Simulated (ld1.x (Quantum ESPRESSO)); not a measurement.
F PAW: all-electron and pseudo phase curves

fluorine (F), PAW, made with ld1.x (Quantum ESPRESSO) 7.5 (PBE, scalar-relativistic). Core [He], reference 2s2 2p5. Waves: 2s (bound): rcut 0.45, rcutus 0.60 bohr; 2s channel at -0.9 Ry: rcut 0.45, rcutus 0.60 bohr; 2p (bound): rcut 0.70, rcutus 0.95 bohr; 2p channel at -0.15 Ry: rcut 0.70, rcutus 0.95 bohr; 3d channel at 0.35 Ry: rcut 0.60, rcutus 0.80 bohr. Local part: all-electron potential smoothed inside 0.45 bohr (lloc = -1). Core correction: a·sin(br)/r model core, default radius (core density twice the valence density). Augmentation charge: BESSEL, radius 0.35 bohr.

The phase is arctan(r·u′/u) with u = r·R(r), unwrapped; energies in Ry, scanned from -4 to 5 Ry. A pole is an energy at which the radial function vanishes at the test radius. The pseudo phase is shifted by a multiple of π to meet the all-electron one at the reference energy, and phase errors are pseudo minus all-electron; the curves can meet again beyond the range given. Levels narrower than the energy grid can be missing from the lists of poles.

Q: For each channel, where are the poles, and over which energies does the pseudopotential scatter like the atom?

A:

| channel | radius (bohr) | reference energy (Ry) | poles, all-electron | poles, pseudo | unbroken range about the reference energy with phases within 0.05 rad | phase error 1 Ry above the reference energy (rad) |
| --- | --- | --- | --- | --- | --- | --- |
| s | 1.05 | -2.20 | 3.98 | 1.70, 4.09 | below 1.6 | -0.000 |
| p | 1.05 | -0.82 | 3.74 | 3.72 | the whole range | -0.000 |
| d | 1.05 | 0.35 | none | none | the whole range | +0.000 |

The ghost test of this file was not conclusive. Its overlap operator is not positive definite in a basis up to 400 Ry (lowest eigenvalue d -3.69), so the file is unfit for use: the generalised eigenproblem breaks down once the basis is large enough, and its test numbers describe a broken file.

Phases in the p channel:

| E (Ry) | all-electron | pseudo |
| --- | --- | --- |
| -4.00 | 0.898 | 0.898 |
| -3.76 | 0.860 | 0.859 |
| -3.52 | 0.815 | 0.814 |
| -3.28 | 0.763 | 0.762 |
| -3.04 | 0.702 | 0.701 |
| -2.80 | 0.630 | 0.630 |
| -2.56 | 0.546 | 0.545 |
| -2.32 | 0.446 | 0.445 |
| -2.08 | 0.328 | 0.328 |
| -1.84 | 0.191 | 0.191 |
| -1.60 | 0.037 | 0.037 |
| -1.36 | -0.131 | -0.131 |
| -1.12 | -0.304 | -0.304 |
| -0.88 | -0.472 | -0.472 |
| -0.64 | -0.628 | -0.628 |
| -0.40 | -0.766 | -0.766 |
| -0.16 | -0.885 | -0.885 |
| 0.08 | -0.987 | -0.987 |
| 0.32 | -1.073 | -1.073 |
| 0.56 | -1.146 | -1.146 |
| 0.80 | -1.208 | -1.208 |
| 1.04 | -1.261 | -1.262 |
| 1.28 | -1.308 | -1.308 |
| 1.52 | -1.348 | -1.348 |
| 1.76 | -1.383 | -1.384 |
| 2.00 | -1.415 | -1.415 |
| 2.24 | -1.443 | -1.444 |
| 2.48 | -1.468 | -1.469 |
| 2.72 | -1.492 | -1.492 |
| 2.96 | -1.513 | -1.513 |
| 3.20 | -1.532 | -1.533 |
| 3.44 | -1.550 | -1.551 |
| 3.68 | -1.567 | -1.568 |
| 3.92 | -1.583 | -1.584 |
| 4.16 | -1.597 | -1.599 |
| 4.40 | -1.611 | -1.613 |
| 4.64 | -1.625 | -1.627 |
| 4.88 | -1.638 | -1.639 |

Timing: the calculation behind this needed 2.6 s on one thread (processor not recorded).
